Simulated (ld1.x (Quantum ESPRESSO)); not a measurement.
**Pa (Z = 91): RRKJ pseudisation with LDA (PZ), scalar-relativistic reference atom.**

ld1.x (Quantum ESPRESSO) 7.5 input, shortened:

```
&input
   title='Pa', zed=91., rel=1, dft='PZ', iswitch=3,
   config='[Rn] 5f2 6d1 7s2 7p0'
 /
 &inputp
   pseudotype=2, tm=.false., rho0=0.01, lloc=2,
   nlcc=.false.
 /
4
7S  1  0   2.00   0.00  3.30  3.30  0.0
7P  2  1   0.00   0.00  4.20  4.20  0.0
5F  4  3   2.00   0.00  1.85  1.85  0.0
6D  3  2   1.00   0.00  4.20  4.20  0.0
 &test
   configts(1)='5f2 6d1 7s2 7p0'
 /
```

All-electron outer shells of the reference configuration (LDA (PZ), scalar-relativistic, ld1.x):

| shell | level (eV) | outermost node (bohr) | outermost maximum (bohr) |
| --- | --- | --- | --- |
| 6s | -45.90 | 0.80 | 1.39 |
| 6p | -22.53 | 0.91 | 1.65 |
| 7s | -4.33 | 1.79 | 3.54 |
| 6d | -2.51 | 1.10 | 2.49 |
| 5f | -2.50 | 0.45 | 1.11 |
| 7p | -1.24 | 2.27 | 5.02 |

Problem. Is a potential produced?

Solution. No. ld1.x (Quantum ESPRESSO) 7.5 stopped with "compute_chi: n is too large": the Bessel-function wave could not be built (negative determinant in compute_phi), and the routine for χ then failed on it.

Timing: the calculation behind this lasted 0.23 s of wall time on one thread (processor not recorded).
